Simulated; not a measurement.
Reactions of `N[SiH2]N[SiH](N)Cl`.

Gas-phase electronic energies from the program, PBE0-D4/def2-TZVP geometries. CCSD(T)/CBS is the MP2 limit (def2-TZVPP, def2-QZVPP) plus CCSD(T) − MP2 in def2-TZVPP, frozen cores. This one scheme is used for every species, atoms too. DFT in def2-TZVPP. B3LYP here is the variant with VWN-RPA as its local correlation; programs differ in this. No spin–orbit coupling; open shells (•) take unrestricted orbitals. Spin–orbit coupling would lower the free atoms: a little for Cl. Elements past krypton have def2 core potentials. For Ge, I outer-core shells are correlated without core-valence functions, so the limit isn't a true one: a few kJ/mol of doubt a bond, and 10 to 20 or more in all where bonds break to atoms. Scalar relativity is left out up to krypton. Each species was taken in one conformer, which may not be the lowest.

```
                                                                                        reaction  B3LYP-D4 (kJ/mol)  PBE-D4 (kJ/mol)  CCSD(T)/CBS(def2) (kJ/mol)
                                         `N[SiH2]N[SiH](N)Cl` + H–F → `N[SiH](F)Cl` + `N[SiH2]N`                -66              -61                         -65
                    `N[SiH2]N[SiH](N)Cl` + `N[SiH](F)S` → `N[Si@H](F)S[Si@@H](N)Cl` + `N[SiH2]N`                 18               10                          17
              `N[SiH2]N[SiH](N)Cl` + `[NH2][GeH2][OH]` → `N[SiH2][O][GeH2][NH2]` + `N[SiH](N)Cl`                -58              -51                         -58
              `N[SiH2]N[SiH](N)Cl` + `[SiH3][S][GeH3]` → `N[SiH2]N[SiH2]Cl` + `N[SiH2][S][GeH3]`                 20               19                          17
                                          `N[SiH2]N[SiH](N)Cl` + HI → `N[SiH2]I` + `N[SiH](N)Cl`                -18              -28                         -24
                                                  `N[SiH2]N[SiH](N)Cl` → Cl• + `N[SiH]N[SiH2]N`•                478              487                         504
`N[SiH2]N[SiH](N)Cl` + `N[SiH](F)[Si](N)(O)O` → `N[SiH2][Si](N)(O)O` + `N[Si@H](F)N[Si@@H](N)Cl`                  1                3                          -3
                                   `N[SiH2]N[SiH](N)Cl` + `O=CO` → `N[SiH2]OC=O` + `N[SiH](N)Cl`                -21              -16                         -25
                                                 `N[SiH2]N[SiH](N)Cl` → `N[SiH](N)Cl` + `N[SiH]`                225              219                         232
                `N[SiH2]N[SiH](N)Cl` + `N=C[SiH](N)F` → `N=C[SiH2]N` + `N[Si@H](F)N[Si@@H](N)Cl`                  2                4                           0
```

Largest T1 diagnostic: 0.016, for `O=CO`.

Wall-clock times of runs on species here (2 to 14 atoms): PBE-D4/def2-TZVPP single point (23 runs), 0.2 to 12 s each on 2 to 4 threads, plus one NVIDIA H100 GPU for 7 of the runs; B3LYP-D4/def2-TZVPP single point (23 runs), 0.25 to 15 s each on 2 to 4 threads, plus one NVIDIA H100 GPU for 7 of the runs; PBE0-D4/def2-TZVP relaxation (23 runs), 0.76 s to 3.9 min each on 2 to 4 threads, plus one NVIDIA H100 GPU for 7 of the runs; PBE0-D4/def2-TZVP vibrational analysis (14 runs), 1.2 s to 6.4 min each on 2 to 4 threads. They ran on various AMD EPYC, Arm Neoverse and Intel Xeon processors (where recorded). Some hosts and some GPUs were shared, so the times are rough. The program was a development build.
